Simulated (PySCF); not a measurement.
**Os(C2H2)4: one run**

Os(C2H2)4 (triplet). PySCF 2.14.0, UKS TPSSh, Os def2-SVP with ECP60, C def2-SVP, H def2-SVP; non-relativistic Hamiltonian with scalar-relativistic core potentials where named; density fitting; no spin-orbit coupling. Purpose: level TPSSh.

```python
mol = gto.M(atom='''
Os     0.00000     0.00000    -0.10781
C      2.00849     0.00000     0.80924
C      2.12733     0.00000    -0.45363
H      2.39687    -0.00000     1.82117
H      2.78306     0.00000    -1.32036
C     -0.00000     2.00849     0.80924
C     -0.00000     2.12733    -0.45363
H     -0.00000     2.39687     1.82117
H     -0.00000     2.78306    -1.32036
C     -2.00849    -0.00000     0.80924
C     -2.12733    -0.00000    -0.45363
H     -2.39687    -0.00000     1.82117
H     -2.78306    -0.00000    -1.32036
C      0.00000    -2.00849     0.80924
C      0.00000    -2.12733    -0.45363
H      0.00000    -2.39687     1.82117
H      0.00000    -2.78306    -1.32036''',
    basis={'Os': 'def2-SVP', 'C': 'def2-SVP', 'H': 'def2-SVP'},
    ecp={'Os': 'def2-SVP'},
    charge=0, spin=2)
mf = dft.UKS(mol, xc='TPSSH')
mf.grids.atom_grid = (75, 302)
mf = mf.density_fit()  # fitting sets: Os def2-universal-JKFIT, C def2-universal-JKFIT, H def2-universal-JKFIT
mf.conv_tol = 1e-08; mf.max_cycle = 55
mf.kernel(dm0)  # dm0: converged density of the relaxed state
mf.nuc_grad_method().kernel()
```

Run from Python with OMP_NUM_THREADS=4; the lines above give its settings. Where DIIS fails, smearing, a level shift and second-order steps follow.
It took 86 s on 4 threads of Intel(R) Xeon(R) 6975P-C (Granite Rapids), on a shared host, from an already converged density.

Q: Where do the frontier levels lie, over both spins?

A: HOMO -4.19 eV, LUMO -2.71 eV. 

Q: What are the Mulliken charges and spins?

A: 
| atom | charge (e) | spin (e) |
| --- | --- | --- |
| Os1 | 0.051 | 1.408 |
| C2 | -0.049 | 0.141 |
| C3 | -0.057 | -0.006 |
| H4 | 0.044 | -0.006 |
| H5 | 0.049 | 0.019 |
| C6 | -0.049 | 0.141 |
| C7 | -0.057 | -0.006 |
| H8 | 0.044 | -0.006 |
| H9 | 0.049 | 0.019 |
| C10 | -0.049 | 0.141 |
| C11 | -0.057 | -0.006 |
| H12 | 0.044 | -0.006 |
| H13 | 0.049 | 0.019 |
| C14 | -0.049 | 0.141 |
| C15 | -0.057 | -0.006 |
| H16 | 0.044 | -0.006 |
| H17 | 0.049 | 0.019 |

Q: What forces act on the atoms (eV/Å)?

A: 
```
Os   0.00  0.00  0.09
C   -0.25  0.00  0.37
C   -0.18  0.00 -0.41
H    0.02  0.00  0.00
H    0.01  0.00  0.01
C    0.00 -0.25  0.37
C    0.00 -0.18 -0.41
H    0.00  0.02  0.00
H    0.00  0.01  0.01
C    0.25  0.00  0.37
C    0.18  0.00 -0.41
H   -0.02  0.00  0.00
H   -0.01  0.00  0.01
C    0.00  0.25  0.37
C    0.00  0.18 -0.41
H    0.00 -0.02  0.00
H    0.00 -0.01  0.01
```
Forces carry noise of the integration grid, about 0.01 to 0.03 eV/Å.

The geometry was relaxed with B3LYP (Os def2-SVP with ECP60, C def2-SVP, H def2-SVP).

Open shells may have lower solutions than the one found.
